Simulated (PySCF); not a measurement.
Task: Write a Z-matrix for `CBCB(F)F` as optimised with PBE0-D3(BJ)/def2-SVP.

Result: 
Z-matrix in Å and degrees, rows numbered from 1:
```
C 
B   1  1.5597
C   2  1.5691  1  122.24
B   3  1.5566  2  105.86  1   -87.28
F   4  1.3233  3  121.70  2    84.75
F   4  1.3209  3  122.35  2   -93.11
H   1  1.1094  2  104.87  3   -96.49
H   1  1.1003  2  113.90  3   148.60
H   1  1.1005  2  114.76  3    20.32
H   2  1.2140  1  119.54  3   179.63
H   3  1.1021  2  110.51  1    28.29
H   3  1.0993  2  111.99  1   153.99
```

B4 (three-coordinate boron) is planar (angles 122.3°, 121.7° and 115.9°, sum 360.0°, 0.01 Å off the plane of its three neighbours). B2 (three-coordinate boron) is planar (angles 122.2°, 119.5° and 118.2°, sum 360.0°, 0.00 Å off the plane of its three neighbours).

The calculation used PBE0-D3(BJ)/def2-SVP geometry optimisation, gas phase in PySCF.

Point group: C1 (no symmetry element, even within 0.4 Å). PBE0-D3(BJ)/def2-SVP frequencies: not computed here. One conformer, not necessarily the lowest (C1–B2–C3–B4 -87°, B2–C3–B4–F5 85°).

The PBE0-D3(BJ)/def2-SVP geometry optimisation behind this (12 atoms in its input) needed 45 s on one thread of Arm Neoverse V1, with a peak memory of 0.47 GiB. The host was shared with other jobs, which can slow a run.
